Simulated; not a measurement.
Reactions of C2H8SSi, SMILES `CCS[SiH3]`.

Gas-phase electronic energies from the program, PBE0-D4/def2-TZVP geometries. CBS: MP2 limit from def2 TZ/QZ plus the TZ coupled-cluster correction, frozen cores. This one scheme is used for every species. Functionals use def2-TZVPP. Elements past krypton have def2 core potentials. For Ge, Sn outer-core shells are correlated without core-valence functions, which leaves a few kJ/mol of doubt a bond. Scalar relativity is left out up to krypton. One conformer a species, not always the lowest.

```csv
reaction,CCSD(T)/CBS(def2) (eV)
`CCS[SiH3]` + `C=N` → `C=NCS[SiH3]` + CH₄,0.03
`CCS[SiH3]` + `C[SiH2][AlH][OH]` → `C[SiH2][AlH][O][SiH3]` + `CCS`,-0.54
`CCS[SiH3]` + `C=C[SiH](F)F` → `C=C[Si](F)(F)[SiH3]` + `CCS`,0.68
`CCS[SiH3]` → `CCS` + `[SiH2]`,3.02
`CCS[SiH3]` + `COB(O)O` → `OB(O)O[SiH3]` + `CCSC`,-0.88
`CCS[SiH3]` + NH₃ → `N[SiH3]` + `CCS`,?
`CCS[SiH3]` + `NN[SiH3]` → `NN([SiH3])[SiH3]` + `CCS`,?
`CCS[SiH3]` + `C[O][Sn][S]C` → `C[S][Sn][O][SiH3]` + `CCSC`,-1.20
`CCS[SiH3]` + `O[Si](O)(O)O` → `CCO[Si](O)(O)O` + `[SiH3]S`,?
`CCS[SiH3]` + `CC(C)[O][GeH2][F]` → `[F][GeH2][O][SiH3]` + `CCSC(C)C`,-0.74
```

Fill in the missing values. (Estimate.)

The calculation gave: `CCS[SiH3]` + NH₃ → `N[SiH3]` + `CCS`: +0.15 eV; `CCS[SiH3]` + `NN[SiH3]` → `NN([SiH3])[SiH3]` + `CCS`: 0.00 eV; `CCS[SiH3]` + `O[Si](O)(O)O` → `CCO[Si](O)(O)O` + `[SiH3]S`: +0.37 eV.

Largest T1 diagnostic: 0.016, for `C[O][Sn][S]C`.

Wall times of runs on species here: PBE0-D4/def2-TZVP vibrational analysis (19 runs), 0.9 s to 6.6 min each. They ran on 2 to 4 threads of various AMD EPYC, Arm Neoverse and Intel Xeon processors (where recorded), plus one NVIDIA H100 GPU for one of the runs. Some shared hosts and GPUs; development build.
